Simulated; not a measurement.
A set of 12 reactions (substitution), with CCSD(T)/CBS values in kJ/mol:

| reaction | ΔE |
| --- | --- |
| `CC(C)[Te]B(O)O` + H₂S → `CC(C)S` + `OB(O)[TeH]` | 24.5 |
| `CCC(C)(C)CC` + `CN[SiH2]N` → `CN[SiH2]NC` + `CCC(C)CC` | 50.0 |
| `CNC#CCF` + `CCCO` → `CCCOCF` + `C#CNC` | 12.2 |
| `C=CC(C)=N` + `BN` → `BNC=C` + `CC=N` | 29.0 |
| `NCBBr` + CH₃SH → `CSCN` + `BBr` | 36.7 |
| `C[Si]1([SiH3])BO1` + `Oc1ccccc1` → `COc1ccccc1` + `[SiH3][SiH]1BO1` | 90.5 |
| `COCOC` + `[CH3][Zr]([NH2])([OH])[OH]` → `C[O][Zr]([CH3])([NH2])[OH]` + `COCO` | 5.6 |
| `C#[C][AlH][OH]` + `CC(N)=O` → `C#CNC(C)=O` + `[OH][AlH2]` | 137.3 |
| `C#CC1[SiH2]S1` + `O=CO` → `C#COC=O` + `C1[SiH2]S1` | 106.6 |
| `[SiH3]/N=C\[SeH]` + NH₃ → `N/C=N/[SiH3]` + H₂Se | -28.1 |
| `C[CH](C)[Mg][CH](C)C` + `[OH][AlH2]` → `CC(C)[O][AlH2]` + `C[CH](C)[MgH]` | 34.8 |
| `FC/C(F)=C\C(F)(F)F` + `NC[SiH3]` → `FCNC[SiH3]` + `F/C=C/C(F)(F)F` | -15.3 |

Computed with an electronic-structure code on PBE0-D4/def2-TZVP structures; ΔE is electronic, products minus reactants. CBS: MP2 limit from def2 TZ/QZ plus the TZ coupled-cluster correction, frozen cores. This one scheme is used for every species. Double bonds are as drawn, so ΔE can hold a change between cis and trans. Functionals use def2-TZVPP. B3LYP here is the variant with VWN-RPA as its local correlation; programs differ in this. def2 core potentials past Kr. For Br, Mg, Se, Te, Zr outer-core shells are correlated without core-valence functions, which leaves a few kJ/mol of doubt a bond. Scalar relativity is left out up to krypton. One conformer a species, not always the lowest.

(1) Give the mean, mean absolute and largest difference (level minus CCSD(T)/CBS, kJ/mol) for: PBE-D4, PBE0-D4, ωB97X-V, ωB97M-V, B2PLYP, r2SCAN, PBE0, B3LYP, CCSD/def2-TZVPP, CCSD(T)/def2-TZVPP, HF/def2-QZVPP, HF/CBS(def2), MP2/CBS(def2), CCSD/CBS(def2). (An estimate is asked.)

The largest T1 diagnostic in the set is 0.017, for `[SiH3][SiH]1BO1` (customary mark 0.02).

CCSD(T)/CBS is a level of theory with its own doubt, and the functionals carry their triple-zeta basis error, so these figures describe this set and don't rank the functionals.

Answers

(1) Computed: 
```csv
level,mean,mean absolute,largest
PBE-D4,-5.0,6.4,-20.3
PBE0-D4,-4.8,6.7,-15.8
ωB97X-V,-6.9,7.2,-21.2
ωB97M-V,-4.1,4.9,-14.9
B2PLYP,-4.6,5.1,-10.2
r2SCAN,-4.3,5.5,-14.0
PBE0,-5.8,8.0,-14.5
B3LYP,-7.6,8.8,-19.2
CCSD/def2-TZVPP,-3.0,3.4,-10.5
CCSD(T)/def2-TZVPP,-2.1,2.1,-8.3
HF/def2-QZVPP,-11.9,12.2,-32.6
HF/CBS(def2),-12.0,12.2,-32.6
MP2/CBS(def2),3.7,4.1,9.7
CCSD/CBS(def2),-1.0,1.6,-4.6
```

Wall times of runs on species here (3 to 23 atoms): PBE-D4/def2-TZVPP single point (47 runs), 0.2 to 15 s each on 2 to 4 threads, plus one NVIDIA H100 GPU for 10 of the runs; B97M-V/def2-TZVPP single point (37 runs), 0.55 to 36 s each on 2 to 4 threads, plus one NVIDIA H100 GPU for 8 of the runs; MP2/def2-QZVPP single point (37 runs), 2.9 to 58 s each on 2 to 4 threads, plus one NVIDIA H100 GPU for 11 of the runs; PBE0-D4/def2-TZVP vibrational analysis (34 runs), 2.9 s to 6.8 min each on 2 to 4 threads, plus one NVIDIA H100 GPU for 7 of the runs. They ran on various AMD EPYC, Arm Neoverse and Intel Xeon processors (where recorded). Some hosts and some GPUs were shared, so the times are rough. The program was a development build.
